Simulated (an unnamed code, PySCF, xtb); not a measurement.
Isomers of CH6GaN: 1 is [CH3][GaH][NH2], 2 is C[NH][GaH2]; one conformer of each (the lowest of an xTB search), B3LYP-D3(BJ)/def2-TZVP minima.
Isomer 1 (charge 0, multiplicity 1):
| atom | x (Å) | y (Å) | z (Å) |
|---|---|---|---|
| C | -1.4743 | -0.2869 | 0.1363 |
| Ga | 0.2260 | 0.7159 | 0.1618 |
| N | 1.7746 | -0.2271 | -0.0822 |
| H | -1.3060 | -1.3508 | -0.0315 |
| H | -2.1273 | 0.0906 | -0.6529 |
| H | -2.0031 | -0.1637 | 1.0833 |
| H | 0.4040 | 2.2584 | 0.3717 |
| H | 2.6926 | 0.1863 | -0.0867 |
| H | 1.8135 | -1.2227 | -0.2285 |
Isomer 2 (charge 0, multiplicity 1):
```xyz
9

C     -1.27553     0.15817     0.14190
N     -0.01594    -0.56416     0.13841
Ga     1.66728     0.11568    -0.04923
H     -1.93809    -0.16092    -0.67069
H     -1.82112     0.03460     1.08433
H     -1.08794     1.22492     0.01055
H     -0.13161    -1.55945     0.25685
H      2.84065    -0.91388    -0.01277
H      1.76230     1.66505    -0.22792
```

No zero-point or thermal terms.

Correlated levels freeze the cores. Filled d and f shells under p-block atoms count as core. CBS(a, b) extrapolates the correlation energy as X⁻³ and adds the Hartree–Fock energy of set b.

Codes used: unnamed code (Gaussian orbitals); PySCF for M06-2X, the dispersion terms; xtb for the GFN methods. Values without a source in brackets are computed.

```json
[
 {"level": "GFN1-xTB", "electronic energy of isomer 2 less that of isomer 1 (kcal/mol)": "3.42"},
 {"level": "GFN2-xTB", "electronic energy of isomer 2 less that of isomer 1 (kcal/mol)": "1.27"},
 {"level": "SVWN5/def2-TZVPP", "electronic energy of isomer 2 less that of isomer 1 (kcal/mol)": "15.33"},
 {"level": "B3LYP-D3(BJ)/def2-TZVPP", "electronic energy of isomer 2 less that of isomer 1 (kcal/mol)": "___"},
 {"level": "PBE0/def2-TZVPP", "electronic energy of isomer 2 less that of isomer 1 (kcal/mol)": "16.97"},
 {"level": "M06-2X/def2-TZVPP", "electronic energy of isomer 2 less that of isomer 1 (kcal/mol)": "17.96"},
 {"level": "B2PLYP-D3(BJ)/def2-TZVPP", "electronic energy of isomer 2 less that of isomer 1 (kcal/mol)": "17.15"},
 {"level": "CCSD(T)/cc-pVDZ", "electronic energy of isomer 2 less that of isomer 1 (kcal/mol)": "___"},
 {"level": "MP2/CBS(cc-pVTZ, cc-pVQZ) + ΔCCSD(T)/cc-pVTZ", "electronic energy of isomer 2 less that of isomer 1 (kcal/mol)": "17.69"}
]
```

**Question.** Complete the blanks.

**Answer.** 
- B3LYP-D3(BJ)/def2-TZVPP, electronic energy of isomer 2 less that of isomer 1 (kcal/mol): 16.36
- CCSD(T)/cc-pVDZ, electronic energy of isomer 2 less that of isomer 1 (kcal/mol): 12.72

The unnamed code is a program for electronic structure.
